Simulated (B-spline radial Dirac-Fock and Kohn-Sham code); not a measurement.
X-ray scattering factor of Rn³³⁺

System: the Rn³³⁺ ion, configuration 1s2 2s2 2p6 3s2 3p6 3d10 4s2 4p6 4d10 4f7.

The run's input, task.json:

```json
{"items": [{
  "Z": 86,
  "q": 33,
  "cfg": [[1, 0, 2], [2, 0, 2], [2, 1, 6], [3, 0, 2], [3, 1, 6], [3, 2, 10], [4, 0, 2], [4, 1, 6], [4, 2, 10], [4, 3, 7]],
  "A": 222,
  "rrms": 5.6915,
  "do": ["scatter"],
  "s": [0.0, 0.06, 0.07, 0.09, 0.11, 0.14, 0.18, 0.22, 0.28, 0.35, 0.44, 0.55, 0.69, 0.86, 1.08, 1.35, 1.69, 2.12, 2.65, 3.32, 4.16, 5.21, 6.53],
  "pz": [0, 0.1, 0.2, 0.3, 0.4, 0.5, 0.6, 0.8, 1.0, 1.2, 1.4, 1.6, 1.8, 2.0, 2.5, 3.0, 4.0, 5.0, 7.0, 10.0, 15.0, 20.0, 30.0, 40.0, 60.0, 100.0],
  "hv_scatter": [1000, 8047.8, 10000, 17479.3, 50000, 200000, 500000, 1000000]
}]}
```

Command: `python xray_run.py task.json out`

Method: configuration-average Dirac-Fock orbitals. Computed with a radial atomic solver. f₀ is the Fourier transform of the spherical electron density, S the Waller-Hartree incoherent function, and s = sin θ/λ.

```tsv
s (Å⁻¹)	f₀	S
0	53.000	0.000
0.06	52.886	0.084
0.07	52.845	0.114
0.09	52.744	0.189
0.11	52.619	0.281
0.14	52.385	0.453
0.18	51.989	0.743
0.22	51.500	1.099
0.28	50.603	1.747
0.35	49.327	2.657
0.44	47.373	4.025
0.55	44.609	5.910
0.69	40.716	8.483
0.86	35.824	11.627
1.08	29.896	15.440
1.35	24.007	19.582
1.69	19.044	24.083
2.12	15.531	28.860
2.65	12.876	33.432
3.32	10.030	37.513
4.16	7.240	41.014
5.21	5.388	44.045
6.53	4.355	46.630
```

f₀ starts at the number of electrons, 53, and has fallen to half at s ≈ 1.24 Å⁻¹. The sum of ⟨r²⟩ over the electrons is 4.296 bohr².
